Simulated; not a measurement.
Kinetic energies: the exact non-interacting value of the Kohn-Sham orbitals and orbital-free approximations, as 100 (|E| - |E exact|)/|E exact|, negative where the magnitude is too small. Species: At2+ [Hg] 6p3; Hf4+ [Xe] 4f14; Bi4+ [Xe] 4f14 5d10 6s1; Au+ [Xe] 4f14 5d10. Method: non-relativistic Kohn-Sham, exchange-only LDA, spin-polarised, spherical densities, point nucleus; computed with a radial shooting solver on a logarithmic mesh with Libxc functionals. Every spin shell is full or empty, so the densities are truly spherical. Functionals are evaluated on that one density, not self-consistently.

functional          At2+     Hf4+     Bi4+      Au+
exact (hartree)  21251.7  14307.5  20078.7  17852.3
Thomas-Fermi       -4.52    -4.84    -4.56    -4.65
von Weizsacker    -65.33   -63.29   -65.05   -64.46
TF + vW           +30.15   +31.88   +30.40   +30.89
TF + vW/9          -0.66    -0.76    -0.67    -0.70
TF + vW/5          +2.42    +2.51    +2.43    +2.46
LC94               +0.03    -0.04    +0.03    0.00
APBEK              +0.06    -0.01    +0.05    +0.03
revAPBEK           +0.19    +0.13    +0.18    +0.17
Perdew 92          -0.66    -0.75    -0.66    -0.69
Pearson            -0.81    -0.93    -0.82    -0.85
LKT               +15.55   +16.52   +15.69   +15.96
PG1               +12.11   +12.88   +12.23   +12.44
DePristo-Kress     -0.19    -0.25    -0.20    -0.21
Ernzerhof          -0.46    -0.53    -0.47    -0.49

Time and hardware: 4 timed runs behind this took 0.38 to 0.43 s of wall time each, on one thread (processor not recorded).
